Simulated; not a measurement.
Reactions of H6Si3 (`[SiH2]1[SiH2][SiH2]1`).

Program: an electronic-structure code. Geometries: PBE0-D4/def2-TZVP. ΔE: electronic, gas phase. CBS: MP2 limit from def2 TZ/QZ plus the TZ coupled-cluster correction, frozen cores. DFT in def2-TZVPP. def2 core potentials past Kr. For Sn outer-core shells are correlated without core-valence functions, which leaves a few kJ/mol of doubt a bond. One conformer a species, not always the lowest.

```
                                                                                     reaction  ωB97X-V (eV)  B2PLYP (eV)  HF/CBS(def2) (eV)  CCSD(T)/CBS(def2) (eV)
`[SiH2]1[SiH2][SiH2]1` + `C=[C](F)[SnH2][CH3]` → `F[SiH]1[SiH2][SiH2]1` + `C=[CH][SnH2][CH3]`         -1.73        -1.84              -1.93                   -1.89
                     `[SiH2]1[SiH2][SiH2]1` + `CB(C)CCl` → `Cl[SiH]1[SiH2][SiH2]1` + `CB(C)C`         -1.51        -1.54              -1.60                   -1.53
                         `[SiH2]1[SiH2][SiH2]1` + `CC(O)CF` → `O[SiH]1[SiH2][SiH2]1` + `CCCF`         -1.33        -1.43              -1.43                   -1.40
         `[SiH2]1[SiH2][SiH2]1` + `C[SiH2]C(Cl)Cl` → `C[SiH]1[SiH2][SiH2]1` + `[SiH3]C(Cl)Cl`          0.12         0.10               0.10                    0.11
```

Largest T1 diagnostic: 0.015, for `[SiH2]1[SiH2][SiH2]1`.

Wall-clock times of runs on species here (8 to 13 atoms): PBE0-D4/def2-TZVPP single point (13 runs), 1.4 to 7.5 s each; PBE0-D4/def2-TZVP vibrational analysis (9 runs), 69 s to 5.9 min each. They ran on 2 to 4 threads of various AMD EPYC, Arm Neoverse and Intel Xeon processors (where recorded). Some hosts were shared, and the program was a development build.
